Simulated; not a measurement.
Reactions of `NC(F)(F)O[SiH3]`.

Gas-phase electronic energies from the program, PBE0-D4/def2-TZVP geometries. CCSD(T)/CBS adds triple-zeta CCSD(T) − MP2 to the extrapolated MP2 energy (def2 sets, frozen cores). This one scheme is used for every species. Double bonds are as drawn, so ΔE can hold a change between cis and trans. Functionals use def2-TZVPP. For As outer-core shells are correlated without core-valence functions, which leaves a few kJ/mol of doubt a bond. Scalar relativity is left out up to krypton. One conformer a species, not always the lowest.

| reaction | CCSD(T)/CBS(def2) (kcal/mol) |
| --- | --- |
| `NC(F)(F)O[SiH3]` + H₂S → `NC(F)(F)S` + silanol | ? |
| `NC(F)(F)O[SiH3]` + `N=C=C(O)F` → `OC(F)=C=N[SiH3]` + `NC(O)(F)F` | ? |
| `NC(F)(F)O[SiH3]` + `O/C=C/[SiH3]` → `O/C=C/[SiH2][SiH3]` + `NC(O)(F)F` | 21.2 |
| `NC(F)(F)O[SiH3]` + `CNB[SiH3]` → `CN([SiH3])B[SiH3]` + `NC(O)(F)F` | 13.2 |
| `NC(F)(F)O[SiH3]` + `O[SiH2][SiH3]` → `[SiH3]O[SiH2][SiH3]` + `NC(O)(F)F` | -5.0 |
| `NC(F)(F)O[SiH3]` + `C1[SiH2][AsH]1` → `[SiH3][As]1C[SiH2]1` + `NC(O)(F)F` | 10.2 |

Problem. Fill in the missing values. (Best estimate.)

Solution. Computed: `NC(F)(F)O[SiH3]` + H₂S → `NC(F)(F)S` + silanol: +8.3 kcal/mol; `NC(F)(F)O[SiH3]` + `N=C=C(O)F` → `OC(F)=C=N[SiH3]` + `NC(O)(F)F`: +8.6 kcal/mol.

Largest T1 diagnostic: 0.014, for `N=C=C(O)F`.

Wall times of runs on species here (3 to 15 atoms): PBE0-D4/def2-TZVPP single point (15 runs), 0.25 to 4.3 s each; PBE0-D4/def2-TZVP vibrational analysis (11 runs), 2.9 s to 3.5 min each. They ran on 2 to 4 threads of various AMD EPYC, Arm Neoverse and Intel Xeon processors (where recorded). Some hosts were shared, so the times are rough. The program was a development build.
